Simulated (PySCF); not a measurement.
Compound: C2H5BBrCl.
SMILES with atom numbers: `[CH3:1][CH2:2][B:3]([Cl:4])[Br:5]` (hydrogens: H6, H7, H8 on C1; H9, H10 on C2)

Structure used (PBE0-D3(BJ)/def2-SVP), in Å, numbered top down from 1:
```xyz
10
C2H5BBrCl angstrom
C     -1.3826    0.0791    0.1576
C     -0.1124   -0.5706   -0.3731
B      1.1942    0.2848   -0.3616
Cl     1.2371    1.9222    0.2554
Br     2.8261   -0.4569   -1.0434
H     -1.2638    0.3968    1.2044
H     -1.6464    0.9764   -0.4223
H     -2.2366   -0.6123    0.1118
H     -0.2457   -0.9214   -1.4137
H      0.1227   -1.5006    0.1793
```

Level of theory: PBE0-D3(BJ)/def2-SVP geometry optimisation, gas phase (PySCF).

Masses are those of the commonest isotopes; rigid-rotor values at the optimised geometry. The values belong to one conformer with, in the numbering `[CH3:1][CH2:2][B:3]([Cl:4])[Br:5]`, C1–C2–B3–Cl4 1°.

(1) What are A, B and C (cm⁻¹)?

(2) What kind of rotor is it?

(3) Is it planar, by Δ = Ic − Ia − Ib?

(4) Give the other two planar moments, Paa and Pbb, and the rms extents of the mass along the axes.

(5) Where do the levels up to J = 4 lie, in MHz?

(6) Predict some low-J microwave lines.

Results:

(1) Ia = 141.29, Ib = 371.45, Ic = 506.54 u·Å²; 505379 MHz·u·Å²/I gives 3577, 1361 and 997.7 MHz, that is A = 0.11931, B = 0.04538, C = 0.03328 cm⁻¹.

(2) An asymmetric top: κ = (2 × 1361 − 3577 − 997.7)/(3577 − 997.7) = -0.72.

(3) Not planar: Δ = Ic − Ia − Ib = -6.19 u·Å². For a rigid frame Δ = −2 Σ m c², so Σ m c² = 3.10 u·Å² lies off the ab plane, practically all of it from hydrogen. The atom farthest from that plane is 0.91 Å away.

(4) Paa = Σ m a² = (Ib + Ic − Ia)/2 = 368.35 and Pbb = Σ m b² = (Ia + Ic − Ib)/2 = 138.19 u·Å². With the mass M = 153.94 u, the rms extents √(P/M) along a, b and c are 1.55, 0.95, 0.14 Å.

(5) Above 0(0,0):
J = 1: 1(0,1) 2358, 1(1,1) 4575, 1(1,0) 4937
J = 2: 2(0,2) 7034, 2(1,2) 8928, 2(1,1) 10017, 2(2,1) 16666, 2(2,0) 16707
J = 3: 3(0,3) 13948, 3(1,3) 15434, 3(1,2) 17609, 3(2,2) 23741, 3(2,1) 23942, 3(3,1) 35754, 3(3,0) 35756
J = 4: 4(0,4) 22999, 4(1,4) 24068, 4(1,3) 27676, 4(2,3) 33142, 4(2,2) 33725, 4(3,2) 45261, 4(3,1) 45281, 4(4,1) 61978, 4(4,0) 61979

(6) The dipole components are |μa| = 0.91 D, |μb| = 1.10 D, |μc| = 0.01 D. The squared components, which scale the intensities, stand as 0.68 : 1.00 : 0.00 (a : b : c). Some of the stronger lines:

| type | branch | J(Ka,Kc) | MHz | lower level (cm⁻¹) |
| --- | --- | --- | --- | --- |
| a | Q | 1(1,0) ← 1(1,1) | 363 | 0.153 |
| a | Q | 2(1,1) ← 2(1,2) | 1089 | 0.298 |
| b | Q | 2(1,1) ← 2(0,2) | 2983 | 0.235 |
| a | R | 2(1,2) ← 1(1,1) | 4354 | 0.153 |
| b | R | 1(1,1) ← 0(0,0) | 4575 | 0.000 |
| a | R | 2(0,2) ← 1(0,1) | 4676 | 0.079 |
| b | R | 3(0,3) ← 2(1,2) | 5020 | 0.298 |
| a | R | 2(1,1) ← 1(1,0) | 5079 | 0.165 |
| a | R | 3(1,3) ← 2(1,2) | 6506 | 0.298 |
| b | R | 2(1,2) ← 1(0,1) | 6570 | 0.079 |
| a | R | 3(2,2) ← 2(2,1) | 7075 | 0.556 |
| b | Q | 2(2,1) ← 2(1,2) | 7737 | 0.298 |
| b | Q | 3(3,1) ← 3(2,2) | 12013 | 0.792 |

Whether it is a minimum is left open (no frequencies). These are rigid-rotor constants of the computed structure; measured ground-state constants (B0) also hold zero-point vibration. A rigid rotor knows nothing of internal rotation, which can split or shift real lines. Quadrupole hyperfine structure (11B, 35Cl, 79Br) is left out.

Hardware: Arm Neoverse V1, one thread, shared host with 32 logical CPUs at a one-minute load of 24. Cost: 35 s of wall time, 0.45 GiB resident at most. That covers the optimisation of the geometry.
